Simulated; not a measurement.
Program: an electronic-structure code.

The input (input.yaml):

```yaml
crystal:
  periodic: [false, false, false]
  atoms:
    - { symbol: Ga, position_ang: [-0.426175, -0.028093, 0.934346] }
    - { symbol: Cl, position_ang: [-1.094077, 1.899267, 1.641398] }
    - { symbol: O, position_ang: [1.476657, -0.110075, 0.728641] }
    - { symbol: H, position_ang: [1.741082, -0.957838, 0.32881] }
    - { symbol: O, position_ang: [-1.293987, -0.970239, -0.305922] }
    - { symbol: H, position_ang: [-2.147049, -0.592816, -0.553336] }
    - { symbol: O, position_ang: [0.277843, -1.172896, 2.298512] }
    - { symbol: H, position_ang: [0.741509, -0.667013, 2.988251] }
magnetization:
  spin_polarized: true
  initial_magnetization: 1
basis:
  gaussian: { orbitals: def2-SVP }
hamiltonian:
  xc: b3lyp
  dispersion: d4
neb:
  order_check: false
  images: 7
  f_tol: 0.2
  max_iterations: 8
  final_atoms:
    - { symbol: Ga, position_ang: [0.42929709, -0.22978699, 0.36959955] }
    - { symbol: Cl, position_ang: [0.67949635, 0.73564315, 2.32317662] }
    - { symbol: O, position_ang: [1.70349181, 0.00053649, -0.84104065] }
    - { symbol: H, position_ang: [2.4213117, 0.56733607, -0.52845907] }
    - { symbol: O, position_ang: [-1.01161387, -1.20764352, 0.09839454] }
    - { symbol: H, position_ang: [-1.56328818, -1.23154292, 0.90425688] }
    - { symbol: O, position_ang: [-2.08079084, -0.89668753, 2.73412387] }
    - { symbol: H, position_ang: [-1.30210108, -0.33755775, 3.00064826] }
  initial_path: idpp
  optimiser: cg
```

Run as:

```bash
$ dft run input.yaml --threads 4 --pin off --max-ram 5120MiB --backend cpu --events-out ev --progress --plain --runs-dir out
```

Problem. Does this input run?

Solution. The input was rejected before any iteration.

```
Error: YAML parse error: error: line 35 column 14: unknown variant `cg`, expected one of quadratic_models, fire, lbfgs
  --> <input>:35:14
   |
33 |     - { symbol: H, position_ang: [-1.30210108, -0.33755775, 3.00064826] }
34 |   initial_path: idpp
35 |   optimiser: cg
   |              ^ unknown variant `cg`, expected one of quadratic_models, fire, lbfgs
```

The B3LYP-D4/def2-SVP path search behind this (8 atoms in its input) lasted 0.02 s of wall time on 4 threads of Intel Xeon 6975P-C (Granite Rapids). The host was shared, so the time is rough. The program was a development build.
